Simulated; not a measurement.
Reactions of `F[SiH2]OC[SeH]`.

Calculated with an electronic-structure code (gas phase, PBE0-D4/def2-TZVP geometries, no zero-point term in ΔE). CCSD(T)/CBS is the MP2 limit (def2-TZVPP, def2-QZVPP) plus CCSD(T) − MP2 in def2-TZVPP, frozen cores. This one scheme is used for every species, atoms too. Functionals use def2-TZVPP. B3LYP here is the variant with VWN-RPA as its local correlation; programs differ in this. Open shells (•) are unrestricted, without spin–orbit coupling. Spin–orbit coupling would lower the free atoms: a little for C, F, O, Si; clearly for Se. For Ge, Se outer-core shells are correlated without core-valence functions, so the limit isn't a true one: a few kJ/mol of doubt a bond, and 10 to 20 or more in all where bonds break to atoms. Scalar relativity is left out up to krypton. One conformer a species, not always the lowest.

```tsv
reaction	B3LYP-D4 (kJ/mol)	B2PLYP (kJ/mol)	CCSD(T)/CBS(def2) (kJ/mol)
`F[SiH2]OC[SeH]` + H₂ → `CO[SiH2]F` + H₂Se	-58	-65	-58
`F[SiH2]OC[SeH]` + CH₃NH₂ → `NC[SeH]` + `CO[SiH2]F`	7	3	5
`F[SiH2]OC[SeH]` + `C#[C][GeH3]` → `F[SiH2]C#[C][GeH3]` + `OC[SeH]`	70	67	70
`F[SiH2]OC[SeH]` + `N[SiH2][SiH3]` → `F[SiH2]N[SiH2][SiH3]` + `OC[SeH]`	30	30	29
`F[SiH2]OC[SeH]` + CH₃SH → `CSC[SeH]` + `O[SiH2]F`	-42	-47	-52
`F[SiH2]OC[SeH]` + `N[SiH](O)S` → `N[Si](O)(S)[SeH]` + `CO[SiH2]F`	-109	-109	-112
`F[SiH2]OC[SeH]` + `[SiH3]S` → `F[SiH2]S[SiH3]` + `OC[SeH]`	42	43	40
`F[SiH2]OC[SeH]` + H–F → `FCO[SiH2]F` + H₂Se	7	3	18
`F[SiH2]OC[SeH]` → C• + F• + 5 H• + O• + Se• + Si•	3534	3501	3566
`F[SiH2]OC[SeH]` → `OC(F)([SiH3])[SeH]`	314	323	322
```

Largest T1 diagnostic: 0.012, for `C#[C][GeH3]`.

Wall times of runs on species here (2 to 13 atoms): PBE0-D4/def2-TZVPP single point (21 runs), 0.05 to 8.5 s each; PBE0-D4/def2-TZVP vibrational analysis (18 runs), 0.15 s to 9 min each. They ran on 2 to 4 threads of various AMD EPYC, Arm Neoverse and Intel Xeon processors (where recorded). Some hosts were shared, so the times are rough. The program was a development build.
